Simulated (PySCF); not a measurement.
# Electronic absorption of C4H7N3S

Compound: C4H7N3S.
InChI=1S/C4H7N3S/c1-7(2)4-3-5-6-8-4/h3H,1-2H3

Level of theory: TDDFT B3LYP/def2-SVPD, vertical, gas phase, core orbitals frozen in the response in PySCF 2.14.0, density-fitted response routines. Isolated species at its GFN2-xTB geometry, gas phase. Torsions of this conformer, `[CH3:1][N:2]([CH3:3])[c:4]1[cH:5][n:6][n:7][s:8]1`: C1–N2–C4–C5 -17°.

Task: List the vertical singlet excitations with oscillator strengths and describe the spectrum.

Result: 

```csv
state,E (eV),ν̃ (cm⁻¹),f,|μ| (D),"main configurations (H = HOMO, L = LUMO)"
S1,4.28,34530,0.0024,0.38,H-1→L (98%)
S2,4.72,38100,0.172,3.10,H→L (94%)
S3,4.79,38660,0.0013,0.26,H→L+1 (95%)
S4,5.26,42460,0.018,0.95,"H-1→L+1 (80%), H-2→L (12%)"
S5,5.39,43490,0.026,1.12,H→L+2 (94%)
S6,5.98,48210,0.0080,0.59,"H-1→L+2 (81%), H-1→L+4 (8%)"
S7,6.10,49160,0.0025,0.33,H→L+3 (92%)
S8,6.14,49530,0.0081,0.59,"H-2→L (43%), H→L+4 (39%)"
```

Triplets (Tamm–Dancoff): T1 3.33 eV, H→L (96%); T2 3.56 eV, H-1→L (93%); T3 4.62 eV, H→L+1 (92%).

The lowest singlet lies at 4.28 eV (290 nm, ultraviolet) and is very weak; its leading configuration is HOMO-1→LUMO (98%). The strongest level in the table is S2 at 4.72 eV (262 nm, f = 0.172). Löwdin shares by element: HOMO nitrogen 46% or more, carbon 28% or more (atoms not listed hold the other 26%); LUMO nitrogen 41% or more, sulfur 22%, carbon 18% or more (atoms not listed hold the other 19%). Of the 8 states listed, 3 reach f = 0.01 and none stays under 0.0005. Weighted by f, the mean energy of these states is 4.94 eV. Orbital energies (eV): HOMO-3 -9.24, HOMO-2 -7.84, HOMO-1 -6.65, HOMO -6.18, LUMO -1.05, LUMO+1 -0.30, LUMO+2 0.05. Only the lowest 8 singlets were computed, as vertical energies without vibronic structure.

Time and hardware: the TDDFT B3LYP/def2-SVPD run behind this (15 atoms in its input) needed 45 s of wall time on one thread of Arm Neoverse V2, with a peak memory of 0.91 GiB. The host was shared, so the time is rough.
